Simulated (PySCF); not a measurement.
Ligand exchange on a metal centre used in film growth or etching (Zn N(CH3)2-H). All species are isolated molecules in the gas phase. One relaxed conformer stands for each flexible species; it need not be the lowest.

The LUMO from two functionals at the same geometries (PBE-D3(BJ)/def2-SVP), both in PySCF: PBE-D3(BJ)/def2-TZVP and B3LYP-D3(BJ)/def2-TZVP. B3LYP has the VWN-RPA correlation part, as in Gaussian. 

```
species                                          B3LYP-D3(BJ)/def2-TZVP (eV)
-----------------------------------------------  ---------------------------
0 of 2 N(CH3)2 replaced by H                                           -0.54
1 of 2 N(CH3)2 replaced by H ([Zn(N(CH3)2)(H)])                        -0.65
2 of 2 N(CH3)2 replaced by H                                           -0.96
```

Task: What does PBE-D3(BJ)/def2-TZVP give for each?

Result: 
- 0 of 2 N(CH3)2 replaced by H: -1.11
- 1 of 2 N(CH3)2 replaced by H ([Zn(N(CH3)2)(H)]): -1.11
- 2 of 2 N(CH3)2 replaced by H: -1.40
Over these rows, drawn at random from the members with no instability flagged (it was tested for open shells, ions and some series alone), PBE minus B3LYP-D3(BJ): mean -0.49 eV, from -0.57 eV to -0.44 eV.
